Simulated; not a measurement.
A set of 12 reactions (ligand exchange), with CCSD(T)/CBS values in kJ/mol:

```tsv
reaction	ΔE
`CCBO[SiH3]` + H₂S → `[SiH3]S` + `CCBO`	30.4
`B[C@@H](F)[C@H](O)F` + `CC(O)[SiH3]` → `BOC(C)[SiH3]` + `OC(F)CF`	-158.9
`CO[Si]([SiH3])(Cl)Cl` + `[OH][Sn][OH]` → `[OH][Sn][O][SiH3]` + `CO[SiH](Cl)Cl`	-106.3
`FC/C=C/[SiH3]` + `[OH][Sc]([F])[Cl]` → `[F][Sc]([Cl])[O][SiH3]` + `C=CCF`	-108.6
`FC([SiH3])(Cl)Br` + `N=CCF` → `FC/C=N\[SiH3]` + `FC(Cl)Br`	-35.9
`O[SiH2]I` + `S[SiH2]Cl` → `O[SiH2]S[SiH2]Cl` + HI	16.9
`[CH3][Sb]([NH2])[SiH3]` + `S[SiH2]S` → `[SiH3]S[SiH2]S` + `[CH3][SbH][NH2]`	-33.5
`CSB(C)N` + HBr → `CB(N)Br` + CH₃SH	-22.8
`[OH][GeH2][CH2][SiH](O)Cl` + `C[SiH](O)O` → `C[SiH](O)[O][GeH2][OH]` + `C[SiH](O)Cl`	-48.0
`F[SiH2]C(F)Cl` + `NC[SiH3]` → `F[SiH2]NC[SiH3]` + `FCCl`	-90.6
`BC=C` + `BS` → `BSB` + `C=C`	-43.7
`[AlH2][SiH2][SiH2][SiH3]` + `O=C[TeH]` → `O=C[Te][SiH2][AlH2]` + `[SiH3][SiH3]`	-63.8
```

Gas-phase electronic energies from the program, PBE0-D4/def2-TZVP geometries. CCSD(T)/CBS is the MP2 limit (def2-TZVPP, def2-QZVPP) plus CCSD(T) − MP2 in def2-TZVPP, frozen cores. This one scheme is used for every species. Double bonds are as drawn, so ΔE can hold a change between cis and trans. Functionals use def2-TZVPP. def2 core potentials past Kr. For Br, Ge, I, Sb, Sc, Sn, Te outer-core shells are correlated without core-valence functions, which leaves a few kJ/mol of doubt a bond. Scalar relativity is left out up to krypton. One conformer a species, not always the lowest. Close contacts that the SMILES don't draw, and that count in the energies: H···Al 2.01 Å in `[AlH2][SiH2][SiH2][SiH3]`; Al···Te 2.86 Å in `O=C[Te][SiH2][AlH2]`.

(1) Give the mean, mean absolute and largest difference (level minus CCSD(T)/CBS, kJ/mol) for: PBE-D4, r2SCAN-D4, PBE0-D4, ωB97X-V, B2PLYP, MP2/def2-TZVPP, SCS-MP2/def2-TZVPP, CCSD/def2-TZVPP, CCSD(T)/def2-TZVPP, HF/def2-QZVPP, SCS-MP2/def2-QZVPP, HF/CBS(def2), MP2/CBS(def2), CCSD/CBS(def2). (Estimate.)

The largest T1 diagnostic in the set is 0.018, for `[OH][Sn][OH]` (customary mark 0.02).

CCSD(T)/CBS is a level of theory with its own doubt, and the functionals carry their triple-zeta basis error, so these figures describe this set and don't rank the functionals.

Answers

(1) The program gave:
| level | mean | mean absolute | largest |
| --- | --- | --- | --- |
| PBE-D4 | 5.6 | 8.8 | 27.7 |
| r2SCAN-D4 | 1.0 | 4.0 | 8.1 |
| PBE0-D4 | 3.3 | 6.0 | 17.7 |
| ωB97X-V | 0.8 | 3.8 | 11.4 |
| B2PLYP | -1.2 | 3.2 | -7.7 |
| MP2/def2-TZVPP | -2.8 | 3.2 | -7.9 |
| SCS-MP2/def2-TZVPP | -3.5 | 4.5 | -12.9 |
| CCSD/def2-TZVPP | -0.8 | 3.4 | 8.7 |
| CCSD(T)/def2-TZVPP | -0.4 | 2.4 | 6.7 |
| HF/def2-QZVPP | -7.2 | 13.5 | -31.2 |
| SCS-MP2/def2-QZVPP | -3.5 | 4.6 | -12.6 |
| HF/CBS(def2) | -7.3 | 13.6 | -31.5 |
| MP2/CBS(def2) | -2.5 | 3.3 | -13.2 |
| CCSD/CBS(def2) | -0.4 | 2.1 | -4.0 |

Wall times of runs on species here (2 to 14 atoms): PBE-D4/def2-TZVPP single point (48 runs), 0.2 to 15 s each on 2 to 4 threads, plus one NVIDIA H100 GPU for 2 of the runs; wB97X-V/def2-TZVPP single point (48 runs), 0.45 to 40 s each on 2 to 4 threads, plus one NVIDIA H100 GPU for 2 of the runs; MP2/def2-QZVPP single point (40 runs), 5 to 43 s each on 2 to 4 threads, plus one NVIDIA H100 GPU for 5 of the runs; PBE0-D4/def2-TZVP vibrational analysis (36 runs), 2.9 s to 4 min each on 2 to 4 threads, plus one NVIDIA H100 GPU for one of the runs. They ran on various AMD EPYC, Arm Neoverse and Intel Xeon processors (where recorded). Some hosts and some GPUs were shared with other jobs. The program was a development build.
